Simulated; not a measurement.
A set of 12 reactions (group exchange), with CCSD(T)/CBS values in kJ/mol:

```
                                                                  reaction     ΔE
                               `C=N[SiH](S)S` + CH₄ → `C[SiH](S)S` + `C=N`   39.4
                 `CNBBr` + `C[N](C)[GaH2]` → `C[N](C)[GaH][BH]Br` + CH₃NH₂  160.6
       `[O]=[Mo]([F])(=[S])[Cl]` + CH₄ → `[CH3][Mo](=[O])(=[S])[Cl]` + H–F  107.8
`BN(C)[SiH2]C` + `CC[O][InH][Cl]` → `CC[O][In]([CH3])[Cl]` + `BN(C)[SiH3]`   10.2
          `CO[SiH2][SiH2]O` + `O[SiH2]F` → `CO[SiH2][SiH](O)F` + `O[SiH3]`    4.7
                               `CCC(Cl)Cl` + `FCF` → `FC(F)C(Cl)Cl` + `CC`    7.0
     `[Cl][Ga]([Cl])[SeH]` + `IC1CO1` → `[Cl][Ga]([Cl])[I]` + `[SeH]C1CO1`  -15.0
          `F[CH2][AlH][SiH3]` + `N=CBO` → `N=C([SiH3])BO` + `F[CH2][AlH2]`   31.4
`F[SiH]([SiH3])C[SiH3]` + `[AlH3]` → `[AlH2][CH2][SiH3]` + `F[SiH2][SiH3]`   -0.7
                          `N[SiH](F)BCl` + `OCF` → `OC(F)BCl` + `N[SiH2]F`   -9.4
                            `CN[SiH2]C=O` + CH₃SH → `O=C[SiH2]CS` + CH₃NH₂   50.8
        `[SiH3][NH][AlH][SeH]` + `[AlH3]` → `[AlH2][AlH][SeH]` + `N[SiH3]`   97.6
```

Computed with an electronic-structure code on PBE0-D4/def2-TZVP structures; ΔE is electronic, products minus reactants. CCSD(T)/CBS is the MP2 limit (def2-TZVPP, def2-QZVPP) plus CCSD(T) − MP2 in def2-TZVPP, frozen cores. This one scheme is used for every species. Functionals use def2-TZVPP. Elements past krypton have def2 core potentials. For Br, Ga, I, In, Mo, Se outer-core shells are correlated without core-valence functions, which leaves a few kJ/mol of doubt a bond. Scalar relativity is left out up to krypton. Each species was taken in one conformer, which may not be the lowest.

Problem. Give the mean, mean absolute and largest difference (level minus CCSD(T)/CBS, kJ/mol) for: PBE-D4, r2SCAN-D4, PBE0-D4, ωB97X-V, B2PLYP, PBE, r2SCAN, MP2/def2-TZVPP, CCSD/def2-TZVPP, CCSD(T)/def2-TZVPP, HF/def2-QZVPP, SCS-MP2/def2-QZVPP, HF/CBS(def2), CCSD/CBS(def2). (Estimate.)

Solution. Computed: 
```
             level  mean  mean absolute  largest
            PBE-D4   1.4            6.3     22.7
         r2SCAN-D4   3.6            5.3     29.2
           PBE0-D4   1.2            5.3    -15.6
           ωB97X-V   2.3            4.7     21.7
            B2PLYP   2.3            4.9     22.8
               PBE   0.6            7.6     27.7
            r2SCAN   3.3            5.8     30.6
    MP2/def2-TZVPP   1.3            4.2     12.1
   CCSD/def2-TZVPP  -0.3            1.8     -5.1
CCSD(T)/def2-TZVPP   0.0            1.1     -2.8
     HF/def2-QZVPP   2.0            8.3     18.4
SCS-MP2/def2-QZVPP   1.4            4.7     10.3
      HF/CBS(def2)   2.1            8.4     18.6
    CCSD/CBS(def2)  -0.3            1.2     -3.0
```

The largest T1 diagnostic in the set is 0.025, for `[CH3][Mo](=[O])(=[S])[Cl]` (customary mark 0.02).

CCSD(T)/CBS is a level of theory with its own doubt, and the functionals carry their triple-zeta basis error, so these figures describe this set and don't rank the functionals.

Wall times of runs on species here (2 to 15 atoms): PBE-D4/def2-TZVPP single point (45 runs), 0.2 to 4.8 s each on 2 to 4 threads, plus one NVIDIA H100 GPU for 5 of the runs; r2SCAN-D4/def2-TZVPP single point (45 runs), 0.5 to 9.5 s each on 2 to 4 threads, plus one NVIDIA H100 GPU for 5 of the runs; wB97X-V/def2-TZVPP single point (45 runs), 0.4 to 16 s each on 2 to 4 threads, plus one NVIDIA H100 GPU for 5 of the runs; CCSD(T)/def2-QZVPP single point (8 runs), 0.75 s to 4.8 min each on 2 to 4 threads; PBE0-D4/def2-TZVP relaxation (45 runs), 0.76 s to 2 min each on 2 to 4 threads, plus one NVIDIA H100 GPU for 5 of the runs; PBE0-D4/def2-TZVP vibrational analysis (37 runs), 1.2 s to 4 min each on 2 to 4 threads, plus one NVIDIA H100 GPU for one of the runs. They ran on various AMD EPYC, Arm Neoverse and Intel Xeon processors (where recorded). Some hosts and some GPUs were shared, so the times are rough. The program was a development build.
